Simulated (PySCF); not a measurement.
Input for PySCF:
```python
from pyscf import gto, scf, mp

mol = gto.M(
    atom='''
O     0.07101639   -0.66456001    0.19109071
C    -0.06692834    0.67303357   -0.09082657
C     1.35818535   -1.19034893    0.02589577
C    -1.44549983    1.21108447   -0.04695723
H     0.68863969    1.12953665   -0.71319426
H     1.29299347   -2.25508650    0.24458366
H     1.71840718   -1.04941663   -1.00022698
H     2.07110162   -0.72074430    0.71400912
H    -1.97038421    1.09659057   -1.00448575
H    -2.01653063    0.67958044    0.71033681
H    -1.42690127    2.27340509    0.19157975
''',
    basis='def2-svp',
    spin=1,
    verbose=4,
)

mf = scf.UHF(mol)
mf = mf.density_fit(auxbasis='def2-universal-jkfit')
mf.kernel()

pt = mp.MP2(mf)
pt.kernel()
print('E(MP2) = %.10f' % pt.e_tot)
mf.analyze()
```

Estimate the MP2 correlation energy that DF-MP2/def2-SVP (PySCF) returns for this input.

-0.5988 Eh

Predict the SCF-reference dipole moment from DF-MP2/def2-SVP.

1.35 D

Give the SCF-reference HOMO energy at the level DF-MP2/def2-SVP.

-8.45 eV

Estimate the number of basis functions that DF-MP2/def2-SVP returns for this input.

91

What is the computed nuclear repulsion energy (DF-MP2/def2-SVP)?

125.2764 Eh

Give the total energy at the level DF-MP2/def2-SVP.

-192.9369 Eh

These values belong to the state on which the SCF converged, which isn't shown to be the lowest.
